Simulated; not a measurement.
The gradient vanishes at this geometry of CrH2 (point group D∞h).

```xyz
3

Cr     0.0000     0.0000     0.0000
H      1.7488     0.0596    -0.0342
H     -1.7487    -0.0595     0.0341
```
Charge 0, spin multiplicity 7.

Q: Minimum or saddle, according to r2SCAN/def2-TZVP, unrestricted as run?

A: Minimum. Vibrational wavenumbers (cm⁻¹): 585, 585, 1184, 1332. At this level the state lies 36.3 kcal/mol above the bent minimum found at multiplicity 5 (<S²> = 6.14). For the linear septet, <S²> = 12.00.
